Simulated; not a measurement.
Relaxing a trial structure of CH3AlFSi

The starting geometry of this gas-phase doublet was optimised with GFN2-xTB; its bonds are those of `[F][Al][CH]=[SiH2]`.

```tsv
atom	x (Å)	y (Å)	z (Å)
C	-0.4152	0.7977	-0.0949
Al	-0.9159	-0.4088	1.3984
F	-1.0069	-2.0659	1.6346
Si	0.4615	0.4806	-1.6023
H	1.3412	1.3720	-2.3637
H	-0.2373	1.7864	0.3406
H	0.3099	-0.7651	-2.3500
```

**Question.** Predict what it relaxes into with B3LYP-D3(BJ)/def2-SVP.

**Answer.** It keeps its bonds, and is `[F][Al][CH]=[SiH2]`.

The energy falls by 0.34 eV over 11 steps:

```tsv
step	E − E(last) (eV)
1	0.337
2	0.152
3	0.075
4	0.050
5	0.011
7	0.000
8	0.000
9	0.000
10	0.000
11	0.000
```

Final geometry (Å):

```json
{"atom": "C", "x (Å)": "-0.1949", "y (Å)": "0.9105", "z (Å)": "0.1056"}
{"atom": "Al", "x (Å)": "-0.9205", "y (Å)": "-0.3627", "z (Å)": "1.3644"}
{"atom": "F", "x (Å)": "-0.9270", "y (Å)": "-1.9648", "z (Å)": "0.8550"}
{"atom": "Si", "x (Å)": "0.3931", "y (Å)": "0.3894", "z (Å)": "-1.4228"}
{"atom": "H", "x (Å)": "0.9707", "y (Å)": "1.2818", "z (Å)": "-2.4644"}
{"atom": "H", "x (Å)": "-0.1502", "y (Å)": "1.9783", "z (Å)": "0.3522"}
{"atom": "H", "x (Å)": "0.3661", "y (Å)": "-1.0356", "z (Å)": "-1.8274"}
```

The end wasn't checked by frequencies. Open shells are spin-unrestricted. Run with an electronic-structure code, 60 s on 1 thread of Intel(R) Xeon(R) Platinum 8259CL CPU @ 2.50GHz (Skylake/Cascade Lake), on a shared host.
